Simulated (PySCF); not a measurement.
Br₃Zr (SMILES [Br][Zr]([Br])[Br]), doublet, geometry from GFN2-xTB (such geometries of metal compounds can be far from the true shape) (the multiplicity is a formal guess) (all electrons, no relativity).

The PySCF input:
```python
from pyscf import gto, scf, dft

mol = gto.Mole()
mol.atom = '''
    Zr   -0.333343    0.302616    0.648359
    Br   -1.629176   -1.504432   -0.501523
    Br    0.101414    1.921618   -1.210850
    Br    1.908726   -0.763032    0.971392
'''
mol.basis = '3-21g'
mol.charge = 0
mol.spin = 1
mol.verbose = 4
mol.build()

mf = dft.UKS(mol)
mf.xc = 'pbe'
mf.kernel()
```

Task: Predict the number of basis functions from PBE/3-21G (PySCF).

Result: 102

Task: What is the computed HOMO energy (PBE/3-21G)?

Result: -4.41 eV

Task: What is the computed dipole moment (PBE/3-21G)?

Result: 2.74 D

Task: Give the Mulliken (on the basis functions themselves) charges in atom order at the level PBE/3-21G.

Result: Zr1 0.38, Br2 -0.13, Br3 -0.13, Br4 -0.13

Task: What is the computed total energy (PBE/3-21G)?

Result: -22416.128259 Ry

Task: Estimate the nuclear repulsion energy that PBE/3-21G returns for this input.

Result: 1386.0465 Eh

These values belong to the state on which the SCF converged, which isn't shown to be the lowest.
